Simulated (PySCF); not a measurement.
Two species compared at the same levels of theory.

First species: C₂H₉B₂NO.
Geometry (PBE0-D3(BJ)/def2-SVP, Å), atoms numbered from 1 in this order:
```xyz
15
C2H9B2NO angstrom
B      3.0204    0.0901    0.3066
N      1.6153    0.0140    0.1661
B      0.8565    0.2217   -1.0138
C     -0.7102    0.1149   -0.9288
O     -1.1147   -0.2089    0.3737
C     -2.4938   -0.2874    0.5451
H      3.6913    0.3434   -0.6655
H      3.5234   -0.0975    1.3908
H      1.0480   -0.1980    0.9864
H      1.4101    0.4799   -2.0564
H     -1.1547    1.0788   -1.2665
H     -1.0720   -0.6355   -1.6673
H     -2.9941    0.6773    0.3258
H     -2.6946   -0.5536    1.5928
H     -2.9490   -1.0598   -0.1067
```

Second species: C7H10AlN.
Z-matrix (Å and degrees, PBE0-D3(BJ)/def2-SVP geometry), rows numbered from 1:
```
C 
C   1  1.3373
C   2  1.4661  1  126.57
C   3  1.4025  2  124.23  1    -0.32
C   4  1.3889  3  119.88  2   179.93
C   5  1.3895  4  119.03  3    -0.01
N   6  1.3374  5  121.53  4     0.06
Al  7  2.0559  6  119.61  5   179.30
C   7  1.3351  6  119.69  5    -0.09
H   1  1.0919  2  120.66  3   179.99
H   1  1.0935  2  122.76  3    -0.05
H   2  1.0951  1  118.64  3   179.95
H   4  1.0921  3  120.29  2    -0.07
H   5  1.0910  4  121.11  3  -179.94
H   6  1.0933  5  122.05  4  -179.86
H   8  1.6102  7   98.66  6   177.65
H   8  1.6083  7  100.57  6    56.96
H   8  1.6084  7  100.70  6   -61.99
H   9  1.0942  3  121.31  2     0.05
```

Levels: B3LYP/def2-SVPD for dipole moment, HOMO energy, LUMO energy, HOMO–LUMO gap, static isotropic polarisability and electronic spatial extent ⟨r²⟩ about the centre of nuclear charge; TDDFT B3LYP/def2-SVPD for lowest singlet excitation; TDA B3LYP/def2-SVPD for lowest triplet excitation (Tamm–Dancoff); ΔSCF B3LYP/def2-SVPD for vertical ionisation energy; PBE0-D3(BJ)/def2-SVP for rotational constant A and rotational constant C. Geometries: PBE0-D3(BJ)/def2-SVP. All species are isolated and taken at one optimised geometry, non-relativistic unless stated; the electronic structure was computed with PySCF and density fitting.

Dipoles, sizes and rotational constants follow the conformer. The torsions of the flexible species, by atom-mapped SMILES:
- `[BH2:1][NH:2][BH:3][CH2:4][O:5][CH3:6]`: B1–N2–B3–C4 -179°, N2–B3–C4–O5 -1°, B3–C4–O5–C6 178°
- `[CH2:1]=[CH:2][c:3]1[cH:4][cH:5][cH:6][n+:7]([AlH3-:8])[cH:9]1`: C1–C2–C3–C4 0°

Q: Which of the two has the higher rotational constant A, and by how much?

A: The first: 10.607 GHz against 2.965 GHz, a difference of 7.642 GHz.

Q: Which has the higher HOMO–LUMO gap?

A: The first: 6.28 eV against 4.21 eV, a difference of 2.07 eV.

Q: Which has the higher LUMO energy?

A: The first: -1.23 eV against -2.65 eV, a difference of 1.42 eV.

Q: Which of the two has the higher T1 energy, and by how much?

A: The first: 5.38 eV against 3.08 eV, a difference of 2.30 eV.

Q: Which has the higher HOMO energy?

A: The second: -6.86 eV against -7.51 eV, a difference of 0.65 eV.

Q: Which of the two has the higher S1 energy, and by how much?

A: The first: 5.49 eV against 3.59 eV, a difference of 1.90 eV.

Q: Which has the higher rotational constant C?

A: The first: 1.451 GHz against 0.632 GHz, a difference of 0.819 GHz.

Q: Which has the higher ⟨r²⟩?

A: The second: 1778 bohr² against 831 bohr², a difference of 947 bohr².

On the first: The ΔSCF ionisation energy exceeds −ε(HOMO) by 2.42 eV with B3LYP. S1 lies 0.79 eV below the HOMO–LUMO gap; its leading configuration is HOMO→LUMO, weight 0.99.

On the second: The vertical singlet–triplet gap S1 − T1 is 0.51 eV (TDDFT singlet less Tamm–Dancoff triplet; S1: HOMO→LUMO, weight 0.99; T1: HOMO−2→LUMO, weight 0.65). The dipole matches unit charges of opposite sign 1.57 Å apart (1 e·Å = 4.8032 D).

Wall-clock times with 15 to 19 atoms in the input: PBE0-D3(BJ)/def2-SVP geometry optimisation (2 runs), 52 s to 4.3 min each; TDDFT B3LYP/def2-SVPD (2 runs), 3.2 to 14 min each. They ran on one thread of Arm Neoverse N1 or Arm Neoverse V1. The times give a sense of scale, and aren't a controlled comparison. The hosts were shared, so the times are rough.
